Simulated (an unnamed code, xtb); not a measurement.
Energy difference R1 → P1, each structure at its B3LYP-D3(BJ)/def2-TZVP stationary point, reached from a drawn start. R1 is the planar s-trans form, not the skewed (gauche) conformer that the free molecule prefers.
R1, C4F6 (SMILES FC(F)=C(F)C(F)=C(F)F) (charge 0, multiplicity 1):
```xyz
10

F      2.2632    -0.2482    -1.2087
C      1.8547    -0.1607     0.0364
F      2.8555    -0.2127     0.8886
C      0.5848    -0.0334     0.4258
F      0.3503     0.0422     1.7478
C     -0.5848     0.0334    -0.4258
F     -0.3503    -0.0422    -1.7478
C     -1.8547     0.1607    -0.0364
F     -2.2632     0.2482     1.2087
F     -2.8555     0.2127    -0.8886
```
P1, C4F6 (SMILES FC1=C(F)C(F)(F)C1(F)F) (charge 0, multiplicity 1, Z-matrix in Å and degrees):
```
C
F 1 1.3493
F 1 1.3493 2 107.51
C 1 1.5021 2 116.54 3 -132.93
F 4 1.3092 1 130.49 2 64.35
C 4 1.3357 5 134.90 1 180.00
F 6 1.3092 4 134.90 5 0.00
C 6 1.5021 7 130.49 4 180.00
F 8 1.3493 6 116.54 7 64.35
F 8 1.3493 9 107.51 6 132.93
```

P less R. No zero-point or thermal terms. One arrangement of each flexible species, with no search for the lowest.

Correlated levels freeze the cores. CBS(a, b) extrapolates the correlation energy as X⁻³ and adds the Hartree–Fock energy of set b.

Codes used: unnamed code; xtb for the GFN methods. Each number belongs to the level named beside it.

### Question
Estimate the reaction energy that GFN2-xTB returns for this input.

### Answer
12 kJ/mol

### Question
Predict the reaction energy from MP2/CBS(cc-pVTZ, cc-pVQZ) + ΔCCSD(T)/cc-pVDZ.

### Answer
-62 kJ/mol

### Question
Predict the reaction energy from revPBE/def2-TZVPP.

### Answer
-41 kJ/mol
